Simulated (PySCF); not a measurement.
**How methods differ on the ionisation energy of Cf⁶³⁺**

Cf⁶³⁺ [Ar] 3d10 4s2 4p5 (2P) → Cf⁶⁴⁺ [Ar] 3d10 4s2 4p4 (3P), as a difference of total energies. Calculation: PySCF 2.14, in an uncontracted even-tempered set (18 s from 10 bohr⁻², ratio 2.5; 14 p from 13 bohr⁻², ratio 2.5; 8 d from 23 bohr⁻², ratio 2.5; 4 f from 65 bohr⁻², ratio 2.7; 4 g from 97 bohr⁻², ratio 2.7); scalar relativity by spin-free X2C-1e. Correlated levels: outer shells: [Ne] frozen; virtual orbitals above 40 to 60 times the deepest correlated orbital energy dropped. The calculations carry no spin-orbit coupling.

| method | ionisation energy (eV) |
| --- | --- |
| UHF | 4528.1 |
| LDA | 4531.3 |
| PBE | 4530.5 |
| PBE0 | 4530.4 |
| r2SCAN | 4530.5 |
| PW91 | 4531.2 |
| M06 | 4530.0 |
| MP2 (outer shells) | 4529.8 |
| SCS-MP2 (outer shells) | 4529.7 |

Spin-orbit coupling is strong in these open shells (close to jj coupling). The scalar numbers leave it out and a first-order estimate fails, so it can dominate the gap to the real levels.

Breit and QED terms and the two-electron picture change are absent.

For comparison: 4407 ± 19 eV (theoretical estimate listed by NIST; NIST Atomic Spectra Database, ionization energies).
